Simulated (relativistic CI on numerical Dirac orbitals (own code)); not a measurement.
## Radial parameters of Lr LXVIII

Computed by Dirac-Coulomb-Breit CI, orbitals from a KLI potential per configuration, a model potential for QED, unscaled Slater integrals (own radial code, finite nucleus).

Slater integrals F^k, G^k are unscaled and averaged over j, outside the closed core [Ar] 3d10; ζ comes from projecting the Hamiltonian with its Breit term on Σ l·s of the shell.

- 4s2.4p5.4d: ζ(4p) = 3.0577e+06, F^2(4p,4d) = 382510, G^1(4p,4d) = 466830, G^3(4p,4d) = 299880, ζ(4d) = 350620 cm⁻¹; <r>(4p) = 0.2574, <r^2>(4p) = 0.07556, <r>(4d) = 0.2575, <r^2>(4d) = 0.07604 (bohr units).
- 4s2.4p5.4f: ζ(4p) = 3.0521e+06, F^2(4p,4f) = 393860, G^2(4p,4f) = 291250, G^4(4p,4f) = 218920, ζ(4f) = 77549 cm⁻¹; <r>(4p) = 0.2575, <r^2>(4p) = 0.07563, <r>(4f) = 0.2341, <r^2>(4f) = 0.0616 (bohr units).
- 4s.4p6.4d: G^2(4s,4d) = 382320, ζ(4d) = 351710 cm⁻¹; <r>(4s) = 0.244, <r^2>(4s) = 0.06731, <r>(4d) = 0.2575, <r^2>(4d) = 0.07604 (bohr units).

Averages of the first 10 configurations, taken without configuration mixing, which lowers the lowest level and can move excited configurations by several eV; other configurations of the list can lie among them:

```json
{"Configuration": "4s2.4p6", "Parity": "even", "States": "1", "Average energy above the lowest level (eV)": "0.3"}
{"Configuration": "4s2.4p5.4d", "Parity": "odd", "States": "60", "Average energy above the lowest level (eV)": "525.3"}
{"Configuration": "4s2.4p5.4f", "Parity": "even", "States": "84", "Average energy above the lowest level (eV)": "900.1"}
{"Configuration": "4s.4p6.4d", "Parity": "even", "States": "20", "Average energy above the lowest level (eV)": "1113.8"}
{"Configuration": "4s.4p6.4f", "Parity": "odd", "States": "28", "Average energy above the lowest level (eV)": "1488.9"}
{"Configuration": "4s2.4p5.5s", "Parity": "odd", "States": "12", "Average energy above the lowest level (eV)": "1811.4"}
{"Configuration": "4p6.4d.4f", "Parity": "odd", "States": "140", "Average energy above the lowest level (eV)": "2606.5"}
{"Configuration": "4p6.4d2", "Parity": "even", "States": "45", "Average energy above the lowest level (eV)": "2235.1"}
{"Configuration": "4p5.4d3", "Parity": "odd", "States": "720", "Average energy above the lowest level (eV)": "2755.3"}
{"Configuration": "4p5.4d2.4f", "Parity": "even", "States": "3780", "Average energy above the lowest level (eV)": "3122.9"}
```

The calculation behind this took 1 s on one thread of Intel Xeon 6975P-C (Granite Rapids). The host was shared, so the time is rough.
